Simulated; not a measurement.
Th1.4+, 88.6 electrons, occupied as [Rn] 6d(up 0.6, down 0) 7s2 (fractional occupations, a model configuration).

All-electron calculation, scalar-relativistic Kohn-Sham, PBE, spin-polarised, spherical densities, finite nucleus; Fermi nuclear charge, rms radius 5.7848 fm. Program: a radial shooting solver on a logarithmic mesh with Libxc functionals.

Energy parts (Ry):
part                        energy
total                  -52866.1541
kinetic                 61553.3829
electron-nucleus      -133188.5410
Hartree                 19674.8275
exchange-correlation     -905.8235

Orbitals (lengths in bohr, moments of r in powers of bohr; r(max) is where P^2 peaks; r(90%) holds 90 % of the orbital's charge):
[
 {"orbital": "1s up", "occ.": "1", "eigenvalue (Ry)": "-8079.049", "<r>": "0.01410", "r(max)": "0.008453", "<r^2>": "0.0002786", "r(90%)": "0.0261"},
 {"orbital": "1s down", "occ.": "1", "eigenvalue (Ry)": "-8079.049", "<r>": "0.01410", "r(max)": "0.008453", "<r^2>": "0.0002786", "r(90%)": "0.0261"},
 {"orbital": "2s up", "occ.": "1", "eigenvalue (Ry)": "-1498.995", "<r>": "0.05924", "r(max)": "0.04996", "<r^2>": "0.004174", "r(90%)": "0.0924"},
 {"orbital": "2s down", "occ.": "1", "eigenvalue (Ry)": "-1498.994", "<r>": "0.05924", "r(max)": "0.04996", "<r^2>": "0.004174", "r(90%)": "0.0924"},
 {"orbital": "2p up", "occ.": "3", "eigenvalue (Ry)": "-1255.499", "<r>": "0.05487", "r(max)": "0.04243", "<r^2>": "0.003689", "r(90%)": "0.0897"},
 {"orbital": "2p down", "occ.": "3", "eigenvalue (Ry)": "-1255.498", "<r>": "0.05487", "r(max)": "0.04243", "<r^2>": "0.003689", "r(90%)": "0.0897"},
 {"orbital": "3s up", "occ.": "1", "eigenvalue (Ry)": "-376.3344", "<r>": "0.1528", "r(max)": "0.1412", "<r^2>": "0.02673", "r(90%)": "0.224"},
 {"orbital": "3s down", "occ.": "1", "eigenvalue (Ry)": "-376.3341", "<r>": "0.1528", "r(max)": "0.1412", "<r^2>": "0.02673", "r(90%)": "0.224"},
 {"orbital": "3p up", "occ.": "3", "eigenvalue (Ry)": "-308.3034", "<r>": "0.1565", "r(max)": "0.1434", "<r^2>": "0.02843", "r(90%)": "0.234"},
 {"orbital": "3p down", "occ.": "3", "eigenvalue (Ry)": "-308.3031", "<r>": "0.1565", "r(max)": "0.1434", "<r^2>": "0.02843", "r(90%)": "0.234"},
 {"orbital": "3d up", "occ.": "5", "eigenvalue (Ry)": "-247.0548", "<r>": "0.1422", "r(max)": "0.1171", "<r^2>": "0.02364", "r(90%)": "0.220"},
 {"orbital": "3d down", "occ.": "5", "eigenvalue (Ry)": "-247.0542", "<r>": "0.1422", "r(max)": "0.1171", "<r^2>": "0.02364", "r(90%)": "0.220"},
 {"orbital": "4s up", "occ.": "1", "eigenvalue (Ry)": "-95.22381", "<r>": "0.3318", "r(max)": "0.3150", "<r^2>": "0.1242", "r(90%)": "0.475"},
 {"orbital": "4s down", "occ.": "1", "eigenvalue (Ry)": "-95.22317", "<r>": "0.3318", "r(max)": "0.3150", "<r^2>": "0.1242", "r(90%)": "0.475"},
 {"orbital": "4p up", "occ.": "3", "eigenvalue (Ry)": "-72.96608", "<r>": "0.3565", "r(max)": "0.3355", "<r^2>": "0.1442", "r(90%)": "0.515"},
 {"orbital": "4p down", "occ.": "3", "eigenvalue (Ry)": "-72.96548", "<r>": "0.3565", "r(max)": "0.3355", "<r^2>": "0.1442", "r(90%)": "0.515"},
 {"orbital": "4d up", "occ.": "5", "eigenvalue (Ry)": "-49.81291", "<r>": "0.3707", "r(max)": "0.3390", "<r^2>": "0.1581", "r(90%)": "0.549"},
 {"orbital": "4d down", "occ.": "5", "eigenvalue (Ry)": "-49.81219", "<r>": "0.3706", "r(max)": "0.3390", "<r^2>": "0.1581", "r(90%)": "0.549"},
 {"orbital": "4f up", "occ.": "7", "eigenvalue (Ry)": "-25.02500", "<r>": "0.3702", "r(max)": "0.2963", "<r^2>": "0.1610", "r(90%)": "0.576"},
 {"orbital": "4f down", "occ.": "7", "eigenvalue (Ry)": "-25.02421", "<r>": "0.3702", "r(max)": "0.2963", "<r^2>": "0.1610", "r(90%)": "0.576"},
 {"orbital": "5s up", "occ.": "1", "eigenvalue (Ry)": "-21.59955", "<r>": "0.6976", "r(max)": "0.6600", "<r^2>": "0.5436", "r(90%)": "0.985"},
 {"orbital": "5s down", "occ.": "1", "eigenvalue (Ry)": "-21.59720", "<r>": "0.6976", "r(max)": "0.6600", "<r^2>": "0.5436", "r(90%)": "0.985"},
 {"orbital": "5p up", "occ.": "3", "eigenvalue (Ry)": "-14.81566", "<r>": "0.7847", "r(max)": "0.7326", "<r^2>": "0.6908", "r(90%)": "1.12"},
 {"orbital": "5p down", "occ.": "3", "eigenvalue (Ry)": "-14.81353", "<r>": "0.7848", "r(max)": "0.7326", "<r^2>": "0.6908", "r(90%)": "1.12"},
 {"orbital": "5d up", "occ.": "5", "eigenvalue (Ry)": "-7.48864", "<r>": "0.9285", "r(max)": "0.8339", "<r^2>": "0.9788", "r(90%)": "1.35"},
 {"orbital": "5d down", "occ.": "5", "eigenvalue (Ry)": "-7.48669", "<r>": "0.9284", "r(max)": "0.8340", "<r^2>": "0.9784", "r(90%)": "1.35"},
 {"orbital": "6s up", "occ.": "1", "eigenvalue (Ry)": "-4.16704", "<r>": "1.531", "r(max)": "1.412", "<r^2>": "2.612", "r(90%)": "2.17"},
 {"orbital": "6s down", "occ.": "1", "eigenvalue (Ry)": "-4.15655", "<r>": "1.528", "r(max)": "1.410", "<r^2>": "2.602", "r(90%)": "2.16"},
 {"orbital": "6p up", "occ.": "3", "eigenvalue (Ry)": "-2.49936", "<r>": "1.856", "r(max)": "1.672", "<r^2>": "3.859", "r(90%)": "2.66"},
 {"orbital": "6p down", "occ.": "3", "eigenvalue (Ry)": "-2.48046", "<r>": "1.851", "r(max)": "1.668", "<r^2>": "3.841", "r(90%)": "2.65"},
 {"orbital": "6d up", "occ.": "0.6", "eigenvalue (Ry)": "-0.92460", "<r>": "2.757", "r(max)": "2.317", "<r^2>": "8.676", "r(90%)": "4.10"},
 {"orbital": "6d down", "occ.": "0", "eigenvalue (Ry)": "-0.89895", "<r>": "2.768", "r(max)": "2.314", "<r^2>": "8.762", "r(90%)": "4.13"},
 {"orbital": "7s up", "occ.": "1", "eigenvalue (Ry)": "-0.93543", "<r>": "3.594", "r(max)": "3.282", "<r^2>": "14.37", "r(90%)": "5.10"},
 {"orbital": "7s down", "occ.": "1", "eigenvalue (Ry)": "-0.91535", "<r>": "3.618", "r(max)": "3.295", "<r^2>": "14.57", "r(90%)": "5.14"}
]

The highest occupied level is 7s down at -12.454 eV. Spin moment in Bohr magnetons: 0.6.

Run time: the calculation behind this needed 0.33 s on one thread (processor not recorded).
